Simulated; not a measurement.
Single points on Nd(fmdH)3 (C3H9N6Nd).

```yaml
crystal:
  periodic: [false, false, false]
  atoms:
    - {symbol: Nd, position_ang: [-0.059263, -0.055082, 0.064017]}
    - {symbol: N, position_ang: [0.801744, -0.404823, 2.348841]}
    - {symbol: C, position_ang: [2.030388, -0.009627, 2.012224]}
    - {symbol: N, position_ang: [2.298717, 0.232800, 0.730240]}
    - {symbol: H, position_ang: [0.674664, -0.537619, 3.354325]}
    - {symbol: H, position_ang: [2.820654, 0.122440, 2.795054]}
    - {symbol: H, position_ang: [3.257774, 0.542292, 0.560751]}
    - {symbol: N, position_ang: [-2.348370, 0.800131, 0.400940]}
    - {symbol: C, position_ang: [-2.013925, 2.026491, -0.003496]}
    - {symbol: N, position_ang: [-0.730233, 2.300402, -0.230076]}
    - {symbol: H, position_ang: [-3.355103, 0.667314, 0.517756]}
    - {symbol: H, position_ang: [-2.799524, 2.809980, -0.156604]}
    - {symbol: H, position_ang: [-0.563094, 3.256664, -0.549901]}
    - {symbol: N, position_ang: [-0.402698, -2.340991, -0.796934]}
    - {symbol: C, position_ang: [-0.002540, -2.004211, -2.023943]}
    - {symbol: N, position_ang: [0.232636, -0.721075, -2.293044]}
    - {symbol: H, position_ang: [-0.528792, -3.347019, -0.667887]}
    - {symbol: H, position_ang: [0.139379, -2.787410, -2.812034]}
    - {symbol: H, position_ang: [0.547565, -0.550666, -3.250229]}
basis:
  gaussian: {orbitals: def2-TZVP, initial_orbitals: start.molden}
magnetization: {spin_polarized: true, initial_magnetization: 3}
hamiltonian: {xc: {name: B3LYP}, dispersion: d4}
scf: {omitted_lower_state_checks: [starts]}
output: {orbitals: {seedname: orbitals}}
```

The file start.molden holds the orbitals of an earlier run on this structure, at another level or in another basis.

```sh
$ dft run in.yaml --threads 4 --pin off --events-out ev --progress --plain --max-ram 6963MiB
```

Output, abridged:

```
Functional definition: B3LYP
2770 factors; their error is unknown
the host lacks memory for fits, so the integrals are decomposed
2988 factors; integrals over basis functions are off by at most 1.5e-3 eV
mean field evaluation 1: about -27484.9045 eV, gradient 7.9e0 eV
mean field evaluation 2: about -27485.0538 eV, gradient 1.3e-1 eV
mean field evaluation 4: about -27485.1502 eV, gradient 6.1e-3 eV
mean field evaluation 8: about -27485.1502 eV, gradient 7.1e-3 eV
mean field evaluation 16: about -27485.1502 eV, gradient 1.1e-5 eV
mean field -27485.15019793 eV, -1010.0606396698 hartree, gradient 4.8e-6 eV, S^2 3.754275; 0 other end points of the search recorded, 0 dependent functions left out
reference -27485.15060698 eV, -1010.0606547023 hartree; 52, 49 occupied and 374, 377 virtual orbitals, 2988 factors
Total energy: -27485.92391803 eV, -1010.0890733594 hartree
Checks for a lower state left out: starts
```

Hardware: 4 threads of AMD EPYC 9R45 on a shared host. Wall time 1.7 min, peak host memory 3.6 GiB.

The first input with `hamiltonian: {xc: pbe0, dispersion: d4}` (abridged; 1.7 min):

```
Functional definition: PBE0
the host lacks memory for fits, so the integrals are decomposed
mean field evaluation 16: about -27467.3238 eV, gradient 4.5e-5 eV
mean field -27467.32380989 eV, -1009.4055319928 hartree, gradient 9.9e-6 eV, S^2 3.753964
Total energy: -27467.74579769 eV, -1009.4210397583 hartree
Checks for a lower state left out: starts
```

The first input with `gaussian: {orbitals: def2-SVP, initial_orbitals: start.molden}`, `hamiltonian: {xc: pbe0, dispersion: d4}` (abridged; 36 s):

```
Functional definition: PBE0
mean field evaluation 16: about -27453.3035 eV, gradient 9.9e-6 eV
mean field -27453.30350312 eV, -1008.8902952224 hartree, gradient 3.1e-6 eV, S^2 3.754151
Total energy: -27453.72550196 eV, -1008.9058033935 hartree
Checks for a lower state left out: starts
```

As the first input, with `gaussian: {orbitals: def2-SVP, initial_orbitals: start.molden}`, `hamiltonian: {xc: pbe, dispersion: d4}` (abridged; 25 s):

```
Functional definition: PBE
mean field evaluation 16: about -27453.8760 eV, gradient 1.9e-5 eV
mean field -27453.87595953 eV, -1008.9113326073 hartree, gradient 5.9e-6 eV, S^2 3.775031
Total energy: -27454.36392302 eV, -1008.9292649347 hartree
Checks for a lower state left out: starts
```

First input, but with `hamiltonian: {xc: pbe, dispersion: d4}` (abridged; 42 s):

```
Functional definition: PBE
mean field evaluation 16: about -27468.0594 eV, gradient 7.8e-5 eV
mean field -27468.05940796 eV, -1009.4325647232 hartree, gradient 8.7e-6 eV, S^2 3.771053
Total energy: -27468.54735805 eV, -1009.4504965582 hartree
Checks for a lower state left out: starts
```

First input, but with `hamiltonian: {xc: r2scan, dispersion: d4}`, `output: {forces: true, orbitals: {seedname: orbitals}}` (abridged; 3.3 min):

```
Functional definition: r2SCAN
mean field evaluation 16: about -27478.4374 eV, gradient 2.5e-5 eV
mean field -27478.43738354 eV, -1009.8139482912 hartree, gradient 1.7e-8 eV, S^2 3.759604
Total energy: -27478.57421546 eV, -1009.8189767717 hartree
Atom 0 force    -0.010731    -0.012622     0.007266 eV/Å
Atom 1 force     0.398446     0.110376     0.159449 eV/Å
Atom 2 force     0.126969     0.031120     0.125317 eV/Å
Atom 3 force     0.160244     0.006199     0.394608 eV/Å
Atom 4 force     0.102176     0.079908    -0.533464 eV/Å
Atom 5 force    -0.408432    -0.066131    -0.401353 eV/Å
Atom 6 force    -0.502627    -0.155076     0.127879 eV/Å
Atom 7 force    -0.157923     0.402371    -0.122043 eV/Å
Atom 8 force    -0.126519     0.117459    -0.028370 eV/Å
Atom 9 force    -0.392940     0.164604    -0.017273 eV/Å
Atom 10 force     0.532675     0.104930    -0.071684 eV/Å
Atom 11 force     0.399208    -0.404286     0.075584 eV/Å
Atom 12 force    -0.125456    -0.507196     0.160933 eV/Å
Atom 13 force     0.115762    -0.155162    -0.398662 eV/Å
Atom 14 force     0.027743    -0.125217    -0.123726 eV/Å
Atom 15 force     0.012351    -0.390477    -0.160686 eV/Å
Atom 16 force     0.077223     0.530489    -0.104503 eV/Å
Atom 17 force    -0.069971     0.399534     0.407103 eV/Å
Atom 18 force    -0.158198    -0.130823     0.503625 eV/Å
Dipole moment:     0.043545     0.037844    -0.047130 e Å
Checks for a lower state left out: starts
```

First input, but with `gaussian: {orbitals: def2-SVP, initial_orbitals: start.molden}`, `hamiltonian: {xc: pbe}`, `correlation: {method: rpa}` and without the key `output` (abridged; 30 s):

```
Functional definition: PBE
mean field evaluation 16: about -27453.8759 eV, gradient 2.5e-6 eV
mean field -27453.87589378 eV, -1008.9113301909 hartree, gradient 2.5e-6 eV, S^2 3.775031
13 core orbitals not correlated: weight in the atoms' cores, before any rotation towards them, 1.000 or more for the frozen orbitals, at most 0.000 for the correlated occupied ones
Total energy: -27434.66324104 eV, -1008.2052782256 hartree
Checks for a lower state left out: starts
```

Geometry: PBE-D4/def2-SVP.

In the def2 sets Nd takes a core potential; there is no spin–orbit coupling. B3LYP takes the VWN-RPA correlation. Correlated methods freeze 13 core orbitals; core or outer-core shells of Nd are correlated, in sets that lack core-valence functions. With an open 4f shell the SCF may have ended on a state above the lowest.
